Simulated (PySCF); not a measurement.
From one molecule to another.

First species: C6H11P.
Bonds: C1–C2, C2–C3 (triple), C3–P4, P4–C5, C5–C6, C6–C7. Hydrogens: H8, H9, H10 on C1; H11 on P4; H12, H13 on C5; H14, H15 on C6; H16, H17, H18 on C7.

Second species: C₆H₁₁P.
InChI=1S/C6H11P/c1-5-6-7(2,3)4/h1H,2,6H2,3-4H3

Levels: CAM-B3LYP/def2-SVPD for dipole moment, HOMO energy, LUMO energy, HOMO–LUMO gap, static isotropic polarisability and electronic spatial extent ⟨r²⟩ about the centre of nuclear charge; TDDFT CAM-B3LYP/def2-SVPD for lowest singlet excitation; TDA CAM-B3LYP/def2-SVPD for lowest triplet excitation (Tamm–Dancoff); GFN2-xTB for rotational constant A and rotational constant C. Geometries: GFN2-xTB. All species are isolated and taken at one optimised geometry, non-relativistic unless stated. Electronic properties by PySCF.

Dipoles, sizes and rotational constants follow the conformer. The torsions of the flexible species, by atom-mapped SMILES:
- `[CH3:1][C:2]#[C:3][PH:4][CH2:5][CH2:6][CH3:7]`: C3–P4–C5–C6 -72°, P4–C5–C6–C7 -61°
- `[CH:1]#[C:2][CH2:3][P:4](=[CH2:5])([CH3:6])[CH3:7]`: C2–C3–P4–C5 180°

**Question.** Which of the two has the higher ⟨r²⟩, and by how much?

**Answer.** The first: 1348 bohr² against 1030 bohr², a difference of 318 bohr².

**Question.** Which of the two has the higher static isotropic polarisability, and by how much?

**Answer.** The second: 101.2 au against 98.5 au, a difference of 2.7 au.

**Question.** Which has the higher T1 energy?

**Answer.** The first: 4.87 eV against 4.18 eV, a difference of 0.69 eV.

**Question.** Which of the two has the higher rotational constant A, and by how much?

**Answer.** The second: 3.653 GHz against 3.309 GHz, a difference of 0.344 GHz.

**Question.** Which of the two has the higher HOMO energy, and by how much?

**Answer.** The second: -6.56 eV against -7.82 eV, a difference of 1.26 eV.

**Question.** Which of the two has the higher S1 energy, and by how much?

**Answer.** The first: 5.45 eV against 4.98 eV, a difference of 0.47 eV.

**Question.** Which of the two has the higher dipole moment, and by how much?

**Answer.** The second: 2.62 D against 1.57 D, a difference of 1.05 D.

**Question.** Which has the higher HOMO–LUMO gap?

**Answer.** The first: 8.92 eV against 7.62 eV, a difference of 1.30 eV.

On the first: The polarisability is 14.59 Å³ as a volume (1 au = 0.148185 Å³), or 1.59 au for each of the 62 electrons.

On the second: The principal polarisabilities are 83.8, 85.8 and 133.9 au; their mean is the isotropic value.

Of two timed runs behind this (TDDFT CAM-B3LYP/def2-SVPD; inputs of 18 atoms), the shorter took 95 s of wall time and the longer 2 min, on one thread (processor not recorded).
